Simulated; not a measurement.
# A barrier at the coupled-cluster level

Start structure (C$_{2}$H$_{10}$AlN, closed shell), relaxed at PBE0-D4/def2-TZVP:

```tsv
atom	x (Å)	y (Å)	z (Å)
Al1	0.0451	0.3858	-0.0204
C2	1.6667	-0.0862	0.9622
C3	-0.2209	-0.0157	-1.9141
N4	-1.2164	1.3037	0.8295
H5	-0.8994	-2.2381	0.5438
H6	-1.3666	-1.7395	0.8515
H7	2.5093	0.5433	0.6559
H8	1.5510	0.0307	2.0433
H9	1.9664	-1.1214	0.7703
H10	0.0455	-1.0515	-2.1471
H11	-1.2544	0.1410	-2.2350
H12	0.4139	0.6175	-2.5434
H13	-2.0722	1.6319	0.4123
H14	-1.1680	1.5985	1.7912
```

The step: C₂H₈AlN ([CH3][Al]([CH3])[NH2]) + H₂ → CH₆AlN ([CH3][AlH][NH2]) + CH₄; bonds formed: Al1–H6, C2–H5; bonds broken: Al1–C2, H5–H6. Computed with an electronic-structure code (basis: def2-TZVPP and def2-QZVPP); correlated methods freeze the cores. Extrapolation: Hartree–Fock as exp(−7.88 √X), correlation as X^−2.97. Energies below are by CCSD(T) at an estimated basis limit (MP2 extrapolated from triple and quadruple zeta, plus CCSD(T) − MP2 in triple zeta).

**Question.** What are the electronic barrier and the energy of the step, from the start structure to the end structure? (Judge from chemistry; the value comes from the calculation.)

**Answer.** The calculation gives: Barrier 34.40 kcal/mol; step energy -6.66 kcal/mol (downhill); reverse barrier, their difference, 41.05 kcal/mol. Barrier and step energy count from the start structure, the reverse barrier from the end structure.

The saddle point: One imaginary mode of 1334i cm⁻¹.
```
  pair  start (Å)  saddle (Å)  end (Å)
Al1–H6       2.70        1.76     1.59
 C2–H5       3.37        1.47     1.09
Al1–C2       1.95        2.13     3.24
 H5–H6       0.75        1.07     2.84
```

Zero-point energy (harmonic, PBE0-D4): ZPE is 68.27 kcal/mol at the start and 69.54 kcal/mol at the saddle, so the barrier goes from 34.40 to 35.66 kcal/mol.

T1 diagnostic: at most 0.011.

Labels in which every atom is bracketed show which atoms are joined, not bond orders.

For scale, one of the runs: CCSD(T)/def2-TZVPP, 275 basis functions, launched by `dft run in.yaml --threads 4 --pin off --events-out ev --progress --plain --max-ram 9574MiB`. Hardware: 4 CPU threads of an Intel Xeon, shared host. Wall time 3.3 min; peak host memory 7.4 GiB.
